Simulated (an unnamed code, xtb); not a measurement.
# Relative energy of two structures of CH2OSi2

We compare a, `O=[SiH]C=[Si]`, a singlet, with b, a singlet given by its coordinates. Both are isolated molecules in the gas phase, relaxed with B3LYP/6-31G*; the shapes shown needn't be the lowest conformers.

a (Å):

```tsv
atom	x (Å)	y (Å)	z (Å)
C	1.5335	-0.1463	-1.1928
O	-0.1805	-1.7763	0.6732
Si	-0.0163	-0.6705	-0.3809
Si	1.5644	1.1156	-2.3629
H	-1.1689	0.1338	-0.8775
H	2.4143	-0.7060	-0.8636
```

b (Å):

```xyz
6

C    -3.1415   -1.3049    0.6706
O    -1.5059   -0.2898   -1.2292
Si   -3.2424   -0.0178   -0.5133
Si   -0.1535   -0.2882   -1.9923
H    -3.9929   -1.4899    1.3285
H    -2.3022   -1.9788    0.8475
```

Close contacts (Å): C1–Si3 1.75, O2–Si3 1.90, O2–Si4 1.55, C1–H5 1.09, C1–H6 1.09.

**Question.** Estimate E(b) − E(a) at the level CCSD(T)/def2-TZVP.

**Answer.** Calculated at CCSD(T)/def2-TZVP: E(b) − E(a) = +9.8 kJ/mol, so structure a lies lower.

How the difference moves with the method:

```tsv
level	geometry	E(b) − E(a) (kJ/mol)	departure from the last row (kJ/mol)	job, with rough time for the two
GFN2-xTB	GFN2-xTB	+111.5	+101.7	optimisation
HF/STO-3G	GFN2-xTB	−122.6	−132.4	single point, 0.24 s
r2SCAN-D4/def2-SVP	GFN2-xTB	−11.5	−21.3	single point, 1.8 s
B3LYP/6-31G*	B3LYP/6-31G*	−17.0	−26.7	optimisation, 21 s
HF/def2-TZVP	B3LYP/6-31G*	+24.8	+15.0	part of the CCSD(T) run
MP2/def2-TZVP	B3LYP/6-31G*	+22.2	+12.4	part of the CCSD(T) run
CCSD(T)/def2-TZVP	B3LYP/6-31G*	+9.8		single point, 29 s
```

HF/STO-3G, r2SCAN-D4/def2-SVP, B3LYP/6-31G* put the two in the other order. The largest departure from CCSD(T)/def2-TZVP is that of HF/STO-3G, 132.4 kJ/mol.

With harmonic frequencies from B3LYP/6-31G* (ideal gas, rigid rotor, one conformer each, 298.15 K, 1 atm): the zero-point term adds +5.1 kJ/mol; ΔH is +15.1 and ΔG +15.2 kJ/mol.

The T1 diagnostic of structures a and b is large, so the coupled-cluster value is less sure. The correlated steps freeze 12 core orbitals. Programs: unnamed code, xtb 6.7.1; the last row on 1 thread of Intel(R) Xeon(R) 6975P-C (Granite Rapids) on a shared host.

Wall time of the runs with 6 atoms in the input: unnamed code (10 runs), 0.12 to 35 s each. They ran on one thread of Intel Xeon 6975P-C (Granite Rapids). Each time covers all that its run computed. The machines were shared with other jobs. The unnamed code was a development build.
